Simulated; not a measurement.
Reactions of `[CH3][Zn][N](C)C`.

Calculated with an electronic-structure code (gas phase, PBE0-D4/def2-TZVP geometries, no zero-point term in ΔE). CCSD(T)/CBS is the MP2 limit (def2-TZVPP, def2-QZVPP) plus CCSD(T) − MP2 in def2-TZVPP, frozen cores. This one scheme is used for every species, atoms too. Functionals use def2-TZVPP. Open shells (•) are unrestricted, without spin–orbit coupling. Spin–orbit coupling would lower the free atoms: a little for C. For Br outer-core shells are correlated without core-valence functions, so the limit isn't a true one: a few kJ/mol of doubt a bond, and 10 to 20 or more in all where bonds break to atoms. Scalar relativity is left out up to krypton. Each species was taken in one conformer, which may not be the lowest.

```json
{"reaction": "`[CH3][Zn][N](C)C` + HCl → `C[N](C)[Zn][Cl]` + CH₄", "r2SCAN-D4 (eV)": "-1.56", "ωB97M-V (eV)": "-1.55"}
{"reaction": "`[CH3][Zn][N](C)C` + HBr → `[CH3][Zn][Br]` + dimethylamine", "r2SCAN-D4 (eV)": "-1.57", "ωB97M-V (eV)": "-1.62"}
{"reaction": "`[CH3][Zn][N](C)C` + `COCN` → `CNCOC` + `C[N](C)[ZnH]`", "r2SCAN-D4 (eV)": "0.58", "ωB97M-V (eV)": "0.56"}
{"reaction": "`[CH3][Zn][N](C)C` → 3 C• + 9 H• + N• + Zn (atom)", "r2SCAN-D4 (eV)": "50.73", "ωB97M-V (eV)": "50.72"}
{"reaction": "`[CH3][Zn][N](C)C` + silanol → `C[N](C)[Zn][O][SiH3]` + CH₄", "r2SCAN-D4 (eV)": "-0.80", "ωB97M-V (eV)": "-0.77"}
```

Problem. Give the CCSD(T)/CBS values in the same order. (Best estimate.)

Solution. The program gave: -1.59, -1.61, 0.62, 50.55, -0.84 eV.

Largest T1 diagnostic: 0.017, for Zn (atom).

Wall times of runs on species here (2 to 15 atoms): PBE0-D4/def2-TZVPP single point (12 runs), 0.2 to 7.5 s each on 2 to 8 threads, plus one NVIDIA H100 GPU for one of the runs; PBE0-D4/def2-TZVP vibrational analysis (11 runs), 1.5 s to 2.9 min each on 2 to 8 threads, plus one NVIDIA H100 GPU for 2 of the runs. They ran on various AMD EPYC and Arm Neoverse processors (where recorded). Some hosts and some GPUs were shared, and the program was a development build.
